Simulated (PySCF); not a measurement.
Molecule: `[CH]1([GeH2][PH2])CCC1`, C$_{4}$H$_{11}$GeP.

Numbering as in the mapped SMILES `[PH2:1][GeH2:2][CH:3]1[CH2:4][CH2:5][CH2:6]1`; H(Xn) means a hydrogen on atom n. Ha(C4), Ha(C5), Ha(C6) are cis to Ge2 on the ring; Hb(C4), Hb(C5), Hb(C6) are trans to Ge2 on the ring.

Geometry PBE0-D3(BJ)/def2-SVP throughout; GIAO in PySCF 2.14.0 with density-fitted response routines, gas phase, one conformer, non-relativistic; equivalent atoms averaged; functional PBE0.

For orientation, pcSseg-0 gives these absolute shieldings σ: P1 655.8, Ge2 1678.8, C4/C6 167.7, C5 173.8, C3 173.6, Hb(C4)/Hb(C6) 30.57, Ha(C5) 30.75, Hb(C5) 30.76, H(C3) 31.36 ppm.

A run gave: P1 621.5, Ge2 1623.8, C4/C6 169.0, C5 174.2, C3 170.5, Hb(C4)/Hb(C6) 29.58, Ha(C5) 29.79, Hb(C5) 29.87, H(C3) 29.99 ppm (absolute shieldings σ).

**Question.** Which basis set was used in that run?
A. pcSseg-1
B. STO-3G
C. 6-31G
D. aug-cc-pVDZ
E. 6-31G*

**Answer.** E. H(C3) tells them apart best: 6-31G* gives 29.99, STO-3G gives 31.70, 6-31G gives 30.89, pcSseg-1 gives 29.32, aug-cc-pVDZ gives 29.21 ppm.

Time and hardware: 6 timed runs behind this (inputs of 17 atoms) needed 6.7 to 51 s of wall time each (median 16 s), on one thread (processor not recorded). Among them: PBE0/STO-3G NMR shielding, 6.7 s; PBE0/aug-cc-pVDZ NMR shielding, 51 s. The times give a sense of scale, and aren't a controlled comparison.
